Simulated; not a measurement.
Results of a calculation; reference values are marked as such.
Task: Lr+, configuration [Rn] 5f14 7s2. Code: a radial shooting solver on a logarithmic mesh with Libxc functionals. Model: Dirac Kohn-Sham, PBEsol, spin-unpolarised, spherical densities, finite nucleus; Fermi nuclear charge, rms radius 5.95 fm (estimated from 0.836 A^(1/3) + 0.57 fm). Some entries of the table are withheld. Estimate them.

orbital,occ.,eigenvalue (eV),r(max) (bohr)
1s1/2,2,(1),0.006499
2s1/2,2,-29937.50,0.04046
2p1/2,2,-29042.72,0.02772
2p3/2,4,-22216.17,0.03820
3s1/2,2,-7823.210,0.1152
3p1/2,2,-7399.640,0.1056
3p3/2,4,-5781.147,0.1262
3d3/2,4,-5115.002,0.09607
3d5/2,6,-4811.541,0.1013
4s1/2,2,-2123.039,0.2551
4p1/2,2,-1922.785,(2)
4p3/2,4,-1477.548,(3)
4d3/2,4,-1162.301,0.2746
4d5/2,6,-1084.711,0.2851
4f5/2,6,-669.1798,0.2364
4f7/2,8,-647.2472,0.2408
5s1/2,2,-502.4032,0.5155
5p1/2,2,-417.7430,0.5242
5p3/2,4,-299.2061,0.5998
5d3/2,4,-175.4978,0.6308
5d5/2,6,-158.1552,0.6541
6s1/2,2,-78.2128,1.074
6p1/2,2,-52.3501,1.156
6p3/2,4,-33.8457,1.379
5f5/2,6,-20.9829,0.7562
5f7/2,8,-18.3264,0.7728
7s1/2,2,-11.4912,2.776

Result: 
(1) 1s1/2 eigenvalue (eV): -153212.2
(2) 4p1/2 r(max) (bohr): 0.2498
(3) 4p3/2 r(max) (bohr): 0.2883

Timing: the run behind this took 0.26 s of wall time on one thread (processor not recorded).
